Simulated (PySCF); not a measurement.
## Ionisation energy of Rn by level of theory

Rn [Rn] (1S) → Rn⁺ [Xe] 4f14 5d10 6s2 6p5 (2P), as a difference of total energies. All numbers are calculated (PySCF 2.14, scalar relativity through the core potential, in aug-cc-pVDZ-PP with ECP60MDF). Correlated levels: valence: 5s2 5p6 5d10 frozen. The calculations carry no spin-orbit coupling.

| method | ionisation energy (eV) | difference from reference (eV) |
| --- | --- | --- |
| UHF | 10.891 | +0.143 |
| LDA | 12.011 | +1.263 |
| PBE | 11.710 | +0.962 |
| PBE0 | 11.771 | +1.023 |
| r2SCAN | 11.787 | +1.039 |
| CAM-B3LYP | 11.816 | +1.068 |
| r2SCAN0 | 11.823 | +1.075 |
| revPBE | 11.628 | +0.880 |
| LC-wPBE | 11.743 | +0.995 |
| MP2 (valence) | 11.509 | +0.761 |
| SCS-MP2 (valence) | 11.456 | +0.708 |

Reference: 10.748 eV (measured; NIST Atomic Spectra Database, ionization energies).

The reference lies between the lowest fine-structure levels, while these numbers refer to the centres of the terms.

Errors of the correlated levels include the incompleteness of this basis and the frozen core.
